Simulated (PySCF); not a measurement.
`CC1=C[C@H]1[Si@H](C)BF`, C₅H₁₀BFSi

Molfile (atoms numbered from 1):
```
C5H10BFSi
     RDKit          3D

 18 18  0  0  0  0  0  0  0  0999 V2000
    2.3945   -0.0183    0.9479 C   0  0  0  0  0  0  0  0  0  0  0  0
    1.6353   -0.4283   -0.2347 C   0  0  0  0  0  0  0  0  0  0  0  0
    1.3540   -1.2316   -1.2101 C   0  0  0  0  0  0  0  0  0  0  0  0
    0.4675   -0.0040   -1.1036 C   0  0  1  0  0  0  0  0  0  0  0  0
   -1.3379   -0.1044   -0.5082 Si  0  0  2  0  0  4  0  0  0  0  0  0
   -1.9038    1.7033   -0.2637 C   0  0  0  0  0  0  0  0  0  0  0  0
   -1.4388   -1.1828    1.1459 B   0  0  0  0  0  0  0  0  0  0  0  0
   -1.6090   -2.4878    1.0686 F   0  0  0  0  0  0  0  0  0  0  0  0
    1.7633   -0.1086    1.8338 H   0  0  0  0  0  0  0  0  0  0  0  0
    3.2804   -0.6385    1.0772 H   0  0  0  0  0  0  0  0  0  0  0  0
    2.6955    1.0254    0.8566 H   0  0  0  0  0  0  0  0  0  0  0  0
    1.5284   -2.1118   -1.7763 H   0  0  0  0  0  0  0  0  0  0  0  0
    0.6715    0.7949   -1.8202 H   0  0  0  0  0  0  0  0  0  0  0  0
   -2.1325   -0.6385   -1.6387 H   0  0  0  0  0  0  0  0  0  0  0  0
   -1.7620    2.2831   -1.1697 H   0  0  0  0  0  0  0  0  0  0  0  0
   -2.9558    1.7594   -0.0007 H   0  0  0  0  0  0  0  0  0  0  0  0
   -1.3431    2.1902    0.5290 H   0  0  0  0  0  0  0  0  0  0  0  0
   -1.3165   -0.7955    2.2552 H   0  0  0  0  0  0  0  0  0  0  0  0
  1  2  1  0
  2  3  2  0
  3  4  1  0
  4  5  1  0
  5  6  1  0
  5  7  1  0
  7  8  1  0
  4  2  1  0
  1  9  1  0
  1 10  1  0
  1 11  1  0
  3 12  1  0
  4 13  1  6
  5 14  1  6
  6 15  1  0
  6 16  1  0
  6 17  1  0
  7 18  1  0
M  END
```

Theory: TDDFT LC-wPBE/def2-SVPD circular dichroism and optical rotation, one conformer, gas phase in PySCF. Geometry: GFN2-xTB.

The molecule is flexible and this is one conformer; a measurement averages over conformers.

Problem. What are the CIP labels of the stereocentres?

Solution. C4 R, Si5 S.

Problem. Which excitations and rotatory strengths does the calculation give?

Solution. Rotatory strengths R in 10⁻⁴⁰ esu² cm², velocity form and length form (origin at the centre of mass); f in length form.
```
state  E (eV)  λ (nm)      f  R (velocity)  R (length)                                  main
    1    4.61     269  0.015         -17.9       -16.9    HOMO−1→LUMO 0.40, HOMO−2→LUMO 0.28
    2    5.34     232  0.018         -16.1       -16.8      HOMO→LUMO 0.71, HOMO−1→LUMO 0.13
    3    5.88     211  0.059         +54.8       +55.0    HOMO→LUMO+1 0.46, HOMO→LUMO+2 0.24
    4    6.52     190  0.003          -8.0        -7.5    HOMO−2→LUMO 0.27, HOMO−1→LUMO 0.18
    5    6.69     185  0.008          +9.4        +8.5    HOMO−2→LUMO 0.29, HOMO−1→LUMO 0.17
    6    7.26     171  0.020         +27.8       +24.6    HOMO→LUMO+3 0.35, HOMO→LUMO+4 0.22
    7    7.39     168  0.012          -5.4        -4.1    HOMO→LUMO+2 0.43, HOMO→LUMO+3 0.15
    8    7.47     166  0.005          +9.4        +9.1  HOMO−3→LUMO+3 0.15, HOMO−3→LUMO 0.14
```

Among the states computed, the strongest CD band (largest |R|) is state 3. The largest dissymmetry factor in size, g = 4R/(D+G), with D and G the electric and magnetic dipole strengths, is -0.024 for state 4 (velocity form, f = 0.003), among bands with |R| over 0.5. The mirror image has the same energies and oscillator strengths and all R with the opposite sign.

The PySCF run behind this (18 atoms in its input) took 1.9 min on one thread of Arm Neoverse V1, with a peak memory of 0.98 GiB. The host was shared with other jobs.
